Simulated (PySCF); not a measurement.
How PBE and B3LYP compare on the HOMO–LUMO gap of the Kohn–Sham levels of molecules with a metal or metalloid centre.

Values in eV, from PySCF. Where two bases are given, the first is that of PBE. B3LYP is a level with its own limits.

| system | basis | PBE | B3LYP | PBE − B3LYP |
|---|---|---|---|---|
| N[SiH2]/C=[CH]/[Al]([OH])[OH] singlet | def2-TZVP | 4.10 | 5.93 | -1.83 |
| Si(H)(I)2(OH) singlet | def2-TZVP | 4.25 | 5.69 | -1.44 |
| Cd(F)(I) singlet | def2-TZVP | 3.57 | 4.99 | -1.42 |
| Si(Cl)(F)2(tBu) singlet | def2-SVP | 7.62 | 9.43 | -1.81 |
| Te(H)(Cl) singlet | def2-TZVP | 1.91 | 3.41 | -1.51 |
| Mg(tBu)(SeH) singlet | def2-TZVP | 2.25 | 3.45 | -1.19 |
| Ga(F)2(iPr) singlet | def2-TZVP | 5.41 | 7.06 | -1.65 |
| Te(H)(SiH3) singlet | def2-TZVP | 3.87 | 5.26 | -1.38 |
| Si(F)2(I)(OH) singlet | def2-TZVP | 5.40 | 6.96 | -1.56 |
| Cl[SiH2][SiH2][Si](Cl)(Cl)Cl singlet | def2-TZVP | 5.07 | 6.69 | -1.62 |
| C[SiH2]N(C)B(C)C singlet | def2-SVP | 5.76 | 7.60 | -1.84 |
| Si(H)(OMe)(NH2)2 singlet | def2-TZVP | 6.03 | 7.72 | -1.69 |
| N[SiH2]N[SiH2]F singlet | def2-TZVP | 5.84 | 7.59 | -1.75 |
| N[SiH2][S][GeH3] singlet | def2-TZVP | 4.84 | 6.44 | -1.60 |
| Be(F)(Br) singlet | def2-TZVP | 6.46 | 7.86 | -1.41 |
| c1c[se]c(-c2nccs2)c1 singlet | def2-TZVP | 2.80 | 4.05 | -1.25 |
| [SiH3]C[SiH2][GeH3] singlet | def2-TZVP | 6.29 | 7.82 | -1.53 |
| CCC[SiH2]C(=O)OC singlet | def2-SVP | 4.61 | 6.71 | -2.10 |
| C[SiH2][SiH2][SeH] singlet | def2-TZVP | 4.13 | 5.63 | -1.49 |
| CC/C=C\B(O)O singlet | def2-TZVP | 4.86 | 6.50 | -1.64 |
| [SiH3]C[Si](Cl)(Cl)Cl singlet | def2-TZVP | 6.89 | 8.66 | -1.77 |
| FCC[Si](F)(F)F singlet | def2-TZVP | 7.83 | 9.81 | -1.98 |
| COC[SiH2]N singlet | def2-TZVP | 5.59 | 7.37 | -1.78 |
| CC(=O)C[SiH2]C(C)=O singlet | def2-SVP | 3.00 | 5.26 | -2.26 |

The mean difference from B3LYP is -1.65 eV (median -1.63) and the mean absolute one 1.65 eV (median 1.63); PBE lies above in 0 and below in 24 of 24 cases. It is closest for Mg(tBu)(SeH) singlet (-1.19), c1c[se]c(-c2nccs2)c1 singlet (-1.25), Te(H)(SiH3) singlet (-1.38) and furthest off for CC(=O)C[SiH2]C(C)=O singlet (-2.26), CCC[SiH2]C(=O)OC singlet (-2.10), FCC[Si](F)(F)F singlet (-1.98).
